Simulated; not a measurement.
Species: Bh VII. Configuration: [Xe] 4f14 5d10 5f14 6s1 6p6 6d2 (not the ground configuration). All-electron calculation, non-relativistic Kohn-Sham, PBE, spin-polarised, spherical densities, point nucleus; open shells are filled with parallel spins first (spin-orbit coupling, left out, can overturn this in heavy ions); relativity is left out, which matters for an element this heavy. Program: a radial shooting solver on a logarithmic mesh with Libxc functionals.

X-ray form factor f0, the Fourier transform of the density (f0(0) = 101):

sin(theta)/lambda (1/angstrom)  f0 (electrons)
0.05                                   100.244
0.1                                     98.073
0.15                                    94.752
0.2                                     90.640
0.25                                    86.104
0.3                                     81.455
0.4                                     72.619
0.5                                     64.937
0.6                                     58.428
0.8                                     48.197
1                                       40.848
1.25                                    34.445
1.5                                     29.598
2                                       21.611

Run time: the calculation behind this took 0.57 s of wall time on one thread (processor not recorded).
